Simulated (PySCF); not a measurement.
Start geometry of `CCB(N)Br` from GFN2-xTB (Å):
```
atom  x, y, z in Å
C1    -1.3744   -0.5658    0.1286
C2    -0.5832    0.6402   -0.3823
B3     0.9882    0.5673   -0.1703
N4     1.6284   -0.5052    0.4158
Br5    2.0699    2.0288   -0.7437
H6    -2.4394   -0.4315   -0.0480
H7    -1.0613   -1.4756   -0.3806
H8    -1.2242   -0.6984    1.1986
H9    -0.7998    0.7737   -1.4480
H10   -0.9725    1.5431    0.1011
H11    2.6256   -0.5566    0.5524
H12    1.1440   -1.3207    0.7506
```

**Question.** What comes out of this run: PySCF 2.14.0, PBE0-D3(BJ)/def2-SVP geometry optimisation, gas phase?

**Answer.** 
```
atom  x, y, z in Å
C1    -1.062   -0.023    0.281
C2    -0.263    1.176   -0.217
B3     1.293    1.097    0.000
N4     1.935    0.018    0.593
Br5    2.408    2.585   -0.588
H6    -2.142    0.097    0.104
H7    -0.756   -0.954   -0.225
H8    -0.931   -0.178    1.365
H9    -0.439    1.342   -1.295
H10   -0.618    2.107    0.259
H11    2.937   -0.025    0.727
H12    1.429   -0.793    0.924
```

The energy falls by 0.048 eV over 4 energy and gradient evaluations, the largest force component goes from 0.0178 to 4.4e-04 Eh/bohr, and the atoms move by 0.025 Å rms after alignment. The bond that changes most is B3–Br5 (ends: three-coordinate boron; bromine bonded to B), which lengthens by 0.043 Å. Bonds longer at the end by more than 0.005 Å: 8 of 11; shorter: 2. Among the angles that change most is C1–C2–H10, from 108.6° to 110.7°. Rotational constants go from 7166, 1485, 1249 to 7128, 1458, 1229 MHz. The orientation of the end geometry is arbitrary; only internal coordinates are fixed.

The run used 123 basis functions and 25 SCF cycles in all. Hardware: one thread of an Intel Xeon Platinum 8488C, no GPU, shared host with 192 logical CPUs at a one-minute load of 94. Cost: 18 s, 0.54 GiB resident at most.

PBE0-D3(BJ)/def2-SVP frequencies: not computed here. The numbers are those of one conformer.
